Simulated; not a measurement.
Al2(mu-NMe2)2(H)4 (C₄H₁₆Al₂N₂), SMILES C[N](C)[AlH2].C[N](C)[AlH2] (of the two monomers; the molecule is their bridged dimer), neutral, multiplicity 1.

Geometry optimised at ωB97X-D3(BJ)/def2-SVP. The isomer is the one that the SMILES or the coordinates give; other isomers of the formula were not compared.

Two levels are set side by side: PBE/def2-SVPD and CAM-B3LYP/def2-SVPD. Energy differences of separate SCF runs at the same geometry; the states with an electron removed or added have multiplicity 2 and 2. Differences are taken from unrounded values.

```json
[
 {"quantity": "vertical ionisation energy (eV)", "CAM-B3LYP": "9.43", "PBE": "8.56", "PBE minus CAM-B3LYP": "-0.87"},
 {"quantity": "vertical singlet–triplet gap (eV)", "CAM-B3LYP": "6.60", "PBE": "5.24", "PBE minus CAM-B3LYP": "-1.37"}
]
```
